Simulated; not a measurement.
Calculated with an electronic-structure code (gas phase, PBE0-D4/def2-TZVP geometries, no zero-point term in ΔE). CCSD(T)/CBS is the MP2 limit (def2-TZVPP, def2-QZVPP) plus CCSD(T) − MP2 in def2-TZVPP, frozen cores. Functionals use def2-TZVPP. def2 core potentials past Kr. For Br, Sn outer-core shells are correlated without core-valence functions, which leaves a few kJ/mol of doubt a bond. Scalar relativity is left out up to krypton. Each species was taken in one conformer, which may not be the lowest.

Reaction (redistribution): `[OH][SnH]([OH])[Br]` + `[CH3][Al]([SH])[Br]` → `[CH3][SnH]([OH])[OH]` + `[SH][Al]([Br])[Br]`

CCSD(T)/CBS gives -36.1 kJ/mol.

(1) Another level gave -41.0 kJ/mol. Which?
A. SCS-MP2/def2-TZVPP
B. BHLYP/def2-TZVPP
C. BLYP/def2-TZVPP
D. PBE-QIDH/def2-TZVPP

Largest T1 diagnostic among the species: 0.013.

## Answers

(1) A. SCS-MP2/def2-TZVPP -41.0, BHLYP -29.2, BLYP -24.3, PBE-QIDH -35.0 kJ/mol.

From BLYP to BHLYP (50 % exact exchange), in def2-TZVPP and without D4, ΔE moves by −4.8 kJ/mol. In def2-TZVPP, CCSD(T) changes the Hartree–Fock value by −10.2 kJ/mol (the triples alone add −0.1 kJ/mol) and MP2 changes it by −13.5 kJ/mol. Leaving LDA and LC-ωPBE aside and taking each functional with its dispersion term where it has one, the values, not all of them listed here, spread over 9.8 kJ/mol, from PBE-QIDH to B97M-V.

CCSD(T)/CBS has its own doubt, a few kJ/mol and more with outer-core shells, so smaller differences from it don't rank the levels.

Wall-clock times of runs on species here (5 to 10 atoms): PBE0-D4/def2-TZVPP single point (4 runs), 1.6 to 3.7 s each on 2 to 4 threads; PBE0-D4/def2-TZVP vibrational analysis (4 runs), 63 s to 1.7 min each on 2 to 4 threads, plus one NVIDIA H100 GPU for one of the runs. They ran on AMD EPYC 7R13 or Arm Neoverse V2 (where recorded). Some hosts and some GPUs were shared, and the program was a development build.
